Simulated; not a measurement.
Species: At XXXVII. Configuration: [Kr] 4d10 4f3. Calculated with a radial shooting solver on a logarithmic mesh with Libxc functionals: non-relativistic Kohn-Sham, TPSS, spin-polarised, spherical densities, point nucleus; open shells are filled with parallel spins first (spin-orbit coupling, left out, can overturn this in heavy ions); meta-GGA in the generalised Kohn-Sham scheme; relativity is left out, which matters for an element this heavy.

Unscreened Slater integrals over Kohn-Sham orbitals (eV). They are taken over the spin-up orbitals.

| integral | value |
|---|---|
| F0(4f,4f) | 71.669 |
| F2(4f,4f) | 38.283 |
| F4(4f,4f) | 25.066 |
| F6(4f,4f) | 18.368 |
| F0(4f,4d) | 68.029 |
| F2(4f,4d) | 33.978 |
| F4(4f,4d) | 22.061 |
| G1(4f,4d) | 34.714 |
| G3(4f,4d) | 23.999 |
| G5(4f,4d) | 17.649 |
| F0(4f,4p) | 67.016 |
| F2(4f,4p) | 33.542 |
| G2(4f,4p) | 25.682 |
| G4(4f,4p) | 19.039 |
| F0(4f,4s) | 66.784 |
| G3(4f,4s) | 21.415 |
| F0(4d,4d) | 65.993 |
| F2(4d,4d) | 33.828 |
| F4(4d,4d) | 23.021 |
| F0(4d,4p) | 65.064 |
| F2(4d,4p) | 33.494 |
| G1(4d,4p) | 40.986 |
| G3(4d,4p) | 26.427 |
| F0(4d,4s) | 64.820 |
| G2(4d,4s) | 31.392 |
| F0(4p,4p) | 64.371 |
| F2(4p,4p) | 33.777 |
| F0(4p,4s) | 64.142 |
| G1(4p,4s) | 43.394 |
| F0(4s,4s) | 63.951 |

Derived for the open shells (J is the average intra-shell exchange parameter used in DFT+U). 4f: F4/F2 = 0.655, F6/F2 = 0.480, J = (286 F2 + 195 F4 + 250 F6)/6435 = 3.175 eV.

Time and hardware: the calculation behind this took 0.16 s (wall time) on one thread (processor not recorded).
